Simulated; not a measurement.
Correlation energies from several functionals, in hartree. Species: Cs+ [Xe]; Ac+ [Rn] 7s2. Method: non-relativistic Kohn-Sham, PBE, spin-polarised, spherical densities, point nucleus; computed with a radial shooting solver on a logarithmic mesh with Libxc functionals. Every spin shell is full or empty, so the densities are truly spherical. Functionals are evaluated on that one density, not self-consistently.

| functional | Cs+ | Ac+ |
|---|---|---|
| PW92 | -5.2404 | -9.2524 |
| PZ | -5.2411 | -9.2640 |
| Wigner | -2.8925 | -4.7472 |
| PBE | -2.9490 | -5.4632 |
| P86 | -3.3439 | -6.1499 |
| PW91 | -3.1838 | -5.8601 |
| AM05 | -4.8891 | -8.7299 |
| OP (B88) | -2.6951 | -4.6903 |
| SCAN | -2.9371 | -5.5102 |
| B95 | -3.6079 | -6.8207 |

Cost: of two timed runs behind this, the shorter needed 0.2 s of wall time and the longer 0.3 s, on one thread (processor not recorded).
